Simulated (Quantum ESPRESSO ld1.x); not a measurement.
Md+, configuration [Rn] 5f13 7s1 (the NIST ground configuration). Method: Dirac Kohn-Sham, BP86, spin-unpolarised, spherical densities, point nucleus; open shells are shared between the two j in proportion to 2j + 1; computed with ld1.x of Quantum ESPRESSO 7.5.

Unscreened Slater integrals over Kohn-Sham orbitals (hartree). Large and small components are both included.

\begin{tabular}{lr}
integral & value \\ \hline
F0(7s1/2,7s1/2) & 0.26307 \\
F0(7s1/2,5f7/2) & 0.33316 \\
G3(7s1/2,5f7/2) & 0.018748 \\
F0(7s1/2,5f5/2) & 0.33425 \\
G3(7s1/2,5f5/2) & 0.017046 \\
F0(7s1/2,6p3/2) & 0.32066 \\
G1(7s1/2,6p3/2) & 0.044012 \\
F0(5f7/2,5f7/2) & 0.82851 \\
F2(5f7/2,5f7/2) & 0.40302 \\
F4(5f7/2,5f7/2) & 0.26120 \\
F6(5f7/2,5f7/2) & 0.19120 \\
F0(5f7/2,5f5/2) & 0.84445 \\
F2(5f7/2,5f5/2) & 0.41173 \\
F4(5f7/2,5f5/2) & 0.26719 \\
G2(5f7/2,5f5/2) & 0.41097 \\
G4(5f7/2,5f5/2) & 0.26680 \\
G6(5f7/2,5f5/2) & 0.19545 \\
F0(5f7/2,6p3/2) & 0.62157 \\
F2(5f7/2,6p3/2) & 0.25859 \\
G2(5f7/2,6p3/2) & 0.16225 \\
G4(5f7/2,6p3/2) & 0.11922 \\
F0(5f5/2,5f5/2) & 0.86117 \\
F2(5f5/2,5f5/2) & 0.42134 \\
F4(5f5/2,5f5/2) & 0.27390 \\
F0(5f5/2,6p3/2) & 0.62795 \\
F2(5f5/2,6p3/2) & 0.25570 \\
G2(5f5/2,6p3/2) & 0.15351 \\
G4(5f5/2,6p3/2) & 0.11388 \\
F0(6p3/2,6p3/2) & 0.54039 \\
F2(6p3/2,6p3/2) & 0.29325 \\
\end{tabular}

The calculation behind this needed 1.1 s of wall time on one thread (processor not recorded).
